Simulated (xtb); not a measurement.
xtb input (GFN2-xTB):

```bash
xtb mol.xyz --gfn 2 --sp --chrg 1 --uhf 0
```
mol.xyz:
```
2

Sn    -0.00000000    -0.00000000    -0.03502570
H      0.00000000     0.00000000     1.75128499
```

End of the output:

```
         :::::::::::::::::::::::::::::::::::::::::::::::::::::
         ::                     SUMMARY                     ::
         :::::::::::::::::::::::::::::::::::::::::::::::::::::
         :: total energy              -2.121370189784 Eh    ::
         :: gradient norm              0.045320279526 Eh/a0 ::
         :: HOMO-LUMO gap              2.668620757948 eV    ::
         ::.................................................::
         :: SCC energy                -2.122749688397 Eh    ::
         :: -> isotropic ES            0.096056651766 Eh    ::
         :: -> anisotropic ES         -0.006307946724 Eh    ::
         :: -> anisotropic XC         -0.004355384549 Eh    ::
         :: -> dispersion             -0.000214446288 Eh    ::
         :: repulsion energy           0.001379498613 Eh    ::
         :: add. restraining           0.000000000000 Eh    ::
         :: total charge               1.000000000000 e     ::
         :::::::::::::::::::::::::::::::::::::::::::::::::::::

           -------------------------------------------------
          |                Property Printout                |
           -------------------------------------------------

    * Orbital Energies and Occupations

         #    Occupation            Energy/Eh            Energy/eV
      -------------------------------------------------------------
         1        2.0000           -1.2530224             -34.0965
         2        2.0000           -0.6799028             -18.5011 (HOMO)
         3                         -0.5818328             -15.8325 (LUMO)
         4                         -0.5757134             -15.6660
         5                         -0.5757134             -15.6660
         6                         -0.5609038             -15.2630
         7                         -0.5609038             -15.2630
         8                         -0.5475601             -14.8999
         9                         -0.5475601             -14.8999
        10                          0.0157360               0.4282
      -------------------------------------------------------------
                  HL-Gap            0.0980700 Eh            2.6686 eV
             Fermi-level           -0.6308678 Eh          -17.1668 eV

     #   Z          covCN         q      C6AA      α(0)
     1  50 Sn       0.895     0.887   453.629    46.756
     2   1 H        0.895     0.113     1.677     2.027

 Mol. C6AA /au·bohr⁶  :        508.346711
 Mol. C8AA /au·bohr⁸  :      59021.766067
 Mol. α(0) /au        :         48.782922

Wiberg/Mayer (AO) data.
largest (>0.10) Wiberg bond orders for each atom

 ---------------------------------------------------------------------------
     #   Z sym  total        # sym  WBO       # sym  WBO       # sym  WBO
Note: The following floating-point exceptions are signalling: IEEE_DENORMAL
normal termination of xtb
 ---------------------------------------------------------------------------
     1  50 Sn   0.987 --     2 H    0.987
     2   1 H    0.987 --     1 Sn   0.987
 ---------------------------------------------------------------------------

Topologies differ in total number of bonds
Writing topology from bond orders to xtbtopo.mol

molecular dipole:
                 x           y           z       tot (Debye)
 q only:        0.000       0.000       0.314
   full:       -0.000      -0.000      -1.560       3.966
molecular quadrupole (traceless):
                xx          xy          yy          xz          yz          zz
 q only:       -0.619       0.000      -0.619       0.000       0.000       1.239
  q+dip:       -0.603       0.000      -0.603      -0.000      -0.000       1.206
   full:        3.166       0.000       3.166      -0.000      -0.000      -6.331

           -------------------------------------------------
          | TOTAL ENERGY               -2.121370189784 Eh   |
          | GRADIENT NORM               0.045320279526 Eh/α |
          | HOMO-LUMO GAP               2.668620757948 eV   |
           -------------------------------------------------

------------------------------------------------------------------------
------------------------------------------------------------------------
 total:
 SCF:
```

This state (charge 1, singlet) is run at the relaxed geometry of the species with charge 0 and multiplicity 2.
